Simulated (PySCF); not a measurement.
## Running PySCF for FrLi

File input.py (PySCF 2.14):

```python
from pyscf import gto, scf, mp

mol = gto.M(
    atom='Fr 0 0 0; Li 0 0 3.49',
    basis='cc-pvdz-dk',
    charge=0,
    spin=0,
    verbose=3,
)
mf = scf.RHF(mol)
mf = mf.sfx2c1e()
mf.kernel()
mp.MP2(mf, frozen=34).kernel()
mf.dip_moment()
print('orbital energies (hartree):', mf.mo_energy[..., max(0, mol.nelec[1]-3):mol.nelec[0]+3].round(4))
```

```bash
$ OMP_NUM_THREADS=1 python input.py
```

It prints:

```
converged SCF energy = -24272.7219338269
E(RMP2) = -24272.758050107  E_corr = -0.0361162800484699
E(SCS-RMP2) = -24272.7592655158  E_corr = -0.0373316888581649
Dipole moment(X, Y, Z, Debye): -0.00000,  0.00000, -5.32049
orbital energies (hartree): [-0.624  -0.6233 -0.1446  0.      0.0148  0.0148]
```

In short: E(SCF) = -24272.721934 Eh, E(MP2) − E(SCF) = -0.03612 Eh, μz(SCF) = -5.32 D.

Hardware: Intel Xeon Platinum 8488C, 1 thread, shared host. Wall time 27 s, peak memory 0.17 GiB.

Stability towards an unrestricted solution was not tested. The bond length is a typed value, not an optimised one.
